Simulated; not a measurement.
Reactions of Cl₃GeI, SMILES `[Cl][Ge]([Cl])([Cl])[I]`.

Gas-phase electronic energies from the program, PBE0-D4/def2-TZVP geometries. CBS: MP2 limit from def2 TZ/QZ plus the TZ coupled-cluster correction, frozen cores. This one scheme is used for every species. DFT in def2-TZVPP. Elements past krypton have def2 core potentials. For Ge, I, In, Sb, Se outer-core shells are correlated without core-valence functions, which leaves a few kJ/mol of doubt a bond. Scalar relativity is left out up to krypton. One conformer a species, not always the lowest.

```json
{"reaction": "`[Cl][Ge]([Cl])([Cl])[I]` + H₂O → `[OH][Ge]([Cl])([Cl])[Cl]` + HI", "CCSD(T)/CBS(def2) (kcal/mol)": "10.6"}
{"reaction": "`[Cl][Ge]([Cl])([Cl])[I]` + `N#CB(Cl)Cl` → `N#[C][Ge]([Cl])([Cl])[Cl]` + `ClB(Cl)I`", "CCSD(T)/CBS(def2) (kcal/mol)": "13.3"}
{"reaction": "`[Cl][Ge]([Cl])([Cl])[I]` + `[F][SbH][SiH3]` → `[F][Ge]([Cl])([Cl])[I]` + `[SiH3][SbH][Cl]`", "CCSD(T)/CBS(def2) (kcal/mol)": "-7.3"}
{"reaction": "`[Cl][Ge]([Cl])([Cl])[I]` + `[F][In]([F])[SeH]` → `[Cl][Ge]([Cl])([Cl])[SeH]` + `[F][In]([F])[I]`", "CCSD(T)/CBS(def2) (kcal/mol)": "?"}
```

(1) Fill in the missing values. (Best estimate.)

Largest T1 diagnostic: 0.015, for `[F][In]([F])[SeH]`.

Results:

(1) The program gave: `[Cl][Ge]([Cl])([Cl])[I]` + `[F][In]([F])[SeH]` → `[Cl][Ge]([Cl])([Cl])[SeH]` + `[F][In]([F])[I]`: -2.5 kcal/mol.

Wall times of runs on species here (2 to 7 atoms): PBE0-D4/def2-TZVPP single point (13 runs), 0.2 to 6 s each on 2 to 4 threads; PBE0-D4/def2-TZVP vibrational analysis (13 runs), 0.8 s to 3.8 min each on 2 to 4 threads, plus one NVIDIA H100 GPU for one of the runs. They ran on various AMD EPYC, Arm Neoverse and Intel Xeon processors (where recorded). Some hosts and some GPUs were shared, so the times are rough. The program was a development build.
